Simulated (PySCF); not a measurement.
Several orderings of computed values.

All species are isolated and taken at one optimised geometry, non-relativistic unless stated. Electronic properties by PySCF.

The conformers computed, where there is a choice (atom-mapped SMILES and torsion angles):
- `[CH:1]#[C:2][C:3](=[O:4])[O:5][CH:6]1[CH2:7][CH2:8][CH2:9]1`: C2–C3–O5–C6 180°, C3–O5–C6–C7 126°
- `[CH3:1][Si@:2]([NH2:3])([SiH3:4])[O:5][SiH3:6]`: C1–Si2–O5–Si6 -72°, H–N3–Si2–C1 163°, H–N3–Si2–C1 -59°
- `[CH2:1]=[CH:2][C:3](=[CH2:4])/[CH:5]=[CH:6]/[C:7](=[O:8])[OH:9]`: C1–C2–C3–C4 -149°, C2–C3–C5–C6 27°, C5–C6–C7–O8 -177°, H–O9–C7–C6 180°
- `[CH3:1][P:2]([C:3]([F:4])([F:5])[F:6])[C:7]([F:8])([F:9])[F:10]`: C1–P2–C3–F4 42°, C1–P2–C7–F8 -42°
- `[OH:1][c:2]1[cH:3][cH:4][cH:5][cH:6][c:7]1[Cl:8]`: H–O1–C2–C3 180°
- `[O:1]=[C:2]1[CH2:3][O:4][C@@:5]1([F:6])[CH:7]([F:8])[F:9]`: O4–C5–C7–F8 52°
- `[CH2:1]=[C:2]([CH:3]=[O:4])[O:5][C:6]([F:7])([F:8])[F:9]`: C1–C2–C3–O4 0°, C1–C2–O5–C6 0°, C2–O5–C6–F7 180°
- `[CH2:1]=[C:2]1[CH2:3][C@H:4]([O:5][CH:6]=[O:7])[C:8]1=[CH2:9]`: C3–C4–O5–C6 163°, C4–O5–C6–O7 0°
- `[CH2:1]=[CH:2][c:3]1[o:4][cH:5][cH:6][c:7]1[Cl:8]`: C1–C2–C3–O4 0°
- `[O:1]=[C:2]1[CH2:3][C@H:4]([C:5]([F:6])([F:7])[F:8])[O:9]1`: C3–C4–C5–F6 69°
- `[OH:1][CH2:2][c:3]1[cH:4][cH:5][c:6]([OH:7])[cH:8][cH:9]1`: O1–C2–C3–C4 27°, H–O1–C2–C3 178°, H–O7–C6–C5 0°

Problem. Rank by lowest singlet excitation, lowest first (TDDFT PBE0/def2-SVPD at GFN2-xTB geometries).
A. `C#CC(=O)OC1CCC1`
B. `C=CC(=C)/C=C/C(=O)O`
C. `ClC1=NNC=C1`
D. `C[Si@](N)([SiH3])O[SiH3]`

Solution. B (4.44 eV), A (4.95 eV), D (6.04 eV), C (6.46 eV).

Problem. By how much do the two ends of that ranking differ?

Solution. By 2.02 eV, between `Clc1cc[nH]n1` and `C=CC(=C)/C=C/C(=O)O`.

Problem. Rank by smallest rotational constant, highest first (GFN2-xTB).
A. `N#Cc1coc(F)c1`
B. `ClC1=NNC=C1`
C. `CP(C(F)(F)F)C(F)(F)F`
D. `Clc1c(cccc1)O`
E. `O=C1CO[C@@]1(F)C(F)F`

Solution. B (1.745 GHz), E (1.434 GHz), A (1.085 GHz), D (1.027 GHz), C (0.796 GHz).

Problem. By how much do the two ends of that ranking differ?

Solution. By 0.949 GHz, between `Clc1cc[nH]n1` and `CP(C(F)(F)F)C(F)(F)F`.

Problem. Rank by electronic spatial extent ⟨r²⟩ about the centre of nuclear charge, lowest first (PBE0/def2-SVPD at GFN2-xTB geometries).
A. `N#Cc1coc(F)c1`
B. `C=C1C[C@H](OC=O)C1=C`
C. `C=Cc1occc1Cl`
D. `C[Si@](N)([SiH3])O[SiH3]`
E. `Clc1cc[nH]n1`
F. `C(C#C)(=O)OC1CCC1`
G. `C=C(C=O)OC(F)(F)F`

Solution. E (637 bohr²), A (943 bohr²), C (1132 bohr²), G (1229 bohr²), B (1282 bohr²), D (1407 bohr²), F (1472 bohr²).

Problem. By how much do the two ends of that ranking differ?

Solution. By 835 bohr², between `C#CC(=O)OC1CCC1` and `Clc1cc[nH]n1`.

Problem. Rank by dipole moment, lowest first (PBE0/def2-SVPD at GFN2-xTB geometries).
A. `C=C(C=O)OC(F)(F)F`
B. `O=C(O)/C=C/C(=C)C=C`
C. `OCc1ccc(O)cc1`
D. `Clc1cc[nH]n1`
E. `O=C1C[C@H](C(F)(F)F)O1`
F. `O=CO[C@@H]1C(C(C1)=C)=C`
G. `FC(F)[C@]1(F)OCC1=O`
H. `C=Cc1occc1Cl`

Solution. A (0.70 D), H (1.13 D), C (1.36 D), F (2.14 D), G (2.49 D), B (2.83 D), E (3.41 D), D (3.73 D).

Problem. Rank by HOMO energy, lowest first (PBE0/def2-SVPD at GFN2-xTB geometries).
A. `C[Si@](N)([SiH3])O[SiH3]`
B. `N#CC1=COC(F)=C1`
C. `C=Cc1occc1Cl`
D. `O([C@H]1CC(C1=C)=C)C=O`

Solution. B (-7.58 eV), A (-7.14 eV), D (-7.00 eV), C (-6.33 eV).

Problem. Give the two extremes of that set in hartree.

Solution. `N#Cc1coc(F)c1`: -0.278 Eh; `C=Cc1occc1Cl`: -0.232 Eh.

Problem. Rank by static isotropic polarisability, lowest first (PBE0/def2-SVPD at GFN2-xTB geometries).
A. `[Si@@](N)(C)([SiH3])O[SiH3]`
B. `C=CC(=C)/C=C/C(=O)O`
C. `O=C1CO[C@@]1(F)C(F)F`
D. `OC1=CC=CC=C1Cl`

Solution. C (54.0 au), D (85.9 au), B (99.5 au), A (105.6 au).

Problem. By how much do the two ends of that ranking differ?

Solution. By 51.6 au, between `C[Si@](N)([SiH3])O[SiH3]` and `O=C1CO[C@@]1(F)C(F)F`.

Time and hardware: 13 timed runs behind this (inputs of 9 to 17 atoms) took 19 s to 2.6 min of wall time each (median 40 s), on one thread of various Arm Neoverse and Intel Xeon processors (where recorded). Some hosts were shared, so the times are rough.
